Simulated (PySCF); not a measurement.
## [OsCp(CO)2(H2O)]+ ([O+]#[C-]->[Os+2]1234(<-[OH2])(<-[C-]#[O+])<-[cH]5[cH]->1[cH]->2[cH-]->3[cH]->45, [C7H7O3Os]+): shieldings with and without spin–orbit coupling

Cartesian coordinates in Å; atom numbers follow the order of the lines, from 1:
```xyz
18

Os    0.0737    0.0778   -0.4894
C    -1.1721   -0.1524    1.3965
C    -0.5453    1.1141    1.4143
C     0.8796    0.9167    1.3686
C     1.1123   -0.5028    1.4270
C    -0.1375   -1.1612    1.4047
H    -2.2461   -0.3364    1.4067
H    -1.0517    2.0800    1.4206
H     1.6378    1.6965    1.4245
H     2.0905   -0.9846    1.4433
H    -0.2948   -2.2394    1.4180
C     1.6301   -0.2532   -1.5365
O     2.6143   -0.4307   -2.0836
C    -0.3023    1.6122   -1.5536
O    -0.5051    2.5852   -2.1121
O    -1.1802   -1.2405   -1.7328
H    -0.7584   -1.9088   -2.2894
H    -1.9010   -0.8556   -2.2491
```

Total charge +1.

Calculated values (PySCF integrals, density fitting): GIAO shieldings, PBE0/pcSseg-1 (x2c-TZVPall-2c with s functions decontracted on Os), gas phase, Gaussian nuclear model, PBE0-D3(BJ)/def2-SVP geometry.

Equivalent atoms are averaged.

Isotropic shieldings, SFX2C-1e:
```csv
atoms,σ (ppm)
Os1,1271
O13/O15,-91.6
O16,434.0
C2/C3/C4/C5/C6,92.9
C12/C14,-26.7
H7/H8/H9/H10/H11,25.80
H17/H18,30.28
```

**Question.** What does spin–orbit coupling add to each value?

**Answer.** 
| atoms | place against the nearest atom past Zn | spin change | σ, full (ppm) |
| --- | --- | --- | --- |
| Os1 | itself | +4175 | 5446 |
| O13/O15 | 2 bonds away | -2.4 | -94.0 |
| O16 | bonded | +56.4 | 490.5 |
| C2/C3/C4/C5/C6 | bonded | +1.5 | 94.4 |
| C12/C14 | bonded | +25.6 | -1.1 |
| H7/H8/H9/H10/H11 | 2 bonds away | -0.53 | 25.27 |
| H17/H18 | 2 bonds away | -0.19 | 30.09 |

Spin change: spin–orbit X2C less spin-free X2C; at a heavy nucleus it also holds the spin-dependent field terms, which shield all compounds of the element alike (a few ppm at F already). Among H and C the largest spin change is at C12/C14 (bonded): shielded by 25.6 ppm, so its chemical shift falls against a spin-free estimate.

**Question.** How much does spin–orbit coupling lower the total energy, and what happens to the HOMO–LUMO gap?

**Answer.** With screened-nuclear spin–orbit coupling the energy falls by 389.9 eV, nearly all of it in the cores of the heavy atoms; the gap goes from 5.23 to 5.13 eV.

Cost: of two timed runs behind this (inputs of 18 atoms), the shorter took 3.7 min of wall time and the longer 13 min, on one thread of AMD EPYC 7R13. The hosts were shared with other jobs.
